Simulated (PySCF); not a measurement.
C5H5Ga, singlet, geometry from GFN2-xTB (such geometries of metal compounds can be far from the true shape).

PySCF was given this input:
```python
from pyscf import gto, scf

mol = gto.Mole()
mol.atom = '''
    Ga    0.820468    0.078348   -0.843935
    C    -0.226645   -1.091313    1.117970
    C    -1.236943   -0.969814    0.147044
    C    -1.527804    0.397400   -0.008801
    C    -0.697268    1.120886    0.865807
    C     0.106893    0.200811    1.562190
    H     0.140499   -2.016411    1.534578
    H    -1.776663   -1.785852   -0.307871
    H    -2.328606    0.808601   -0.603606
    H    -0.752564    2.181502    1.056068
    H     0.773428    0.435549    2.377539
'''
mol.basis = 'def2-svpd'
mol.charge = 0
mol.spin = 0
mol.verbose = 4
mol.build()

mf = scf.RHF(mol)
mf = mf.density_fit(auxbasis='def2-universal-jkfit')
mf.kernel()
```

Give the HOMO energy at the level DF-HF/def2-SVPD run with PySCF.

-8.75 eV

What number of basis functions does DF-HF/def2-SVPD give?

178

What total energy does DF-HF/def2-SVPD give?

-2115.1107 Eh

What is the computed dipole moment (DF-HF/def2-SVPD)?

0.02 D

What is the computed HOMO-LUMO gap (DF-HF/def2-SVPD)?

10.64 eV
